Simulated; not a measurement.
Z-matrix (Å, degrees):
```
B
O 1 1.646
C 1 1.560 2 56.9
H 1 1.198 2 111.0 3 -111.2
H 1 1.195 2 109.4 3 112.6
H 2 0.963 1 109.8 3 100.0
C 3 1.462 1 123.9 2 98.0
H 3 1.086 1 120.1 2 -98.6
C 7 1.323 3 124.5 1 155.7
H 7 1.084 3 118.2 1 -20.1
F 9 1.338 7 122.4 3 3.1
H 9 1.083 7 125.3 3 -175.4
```

The species carries charge 0 and has multiplicity 1. The bonds changed during the relaxation, so this is another structure than the one it started from.

Question: List the CAM-B3LYP/def2-TZVPP orbital energies in eV (the Gaussian-basis code of the program). (Estimate.)

Answer: Computed: Occupied: -674.21, -524.54, -281.33, -280.27, -279.21, -185.01, -35.93, -31.84, -24.24, -21.37, -18.63, -17.80, -16.46, -16.08, -15.25, -14.94, -13.86, -12.71, -12.21, -12.08, -10.69, -10.22, -8.68. Lowest empty: 0.60, 1.42, 2.17, 2.57, 3.23, 3.40, 3.58, 4.01.
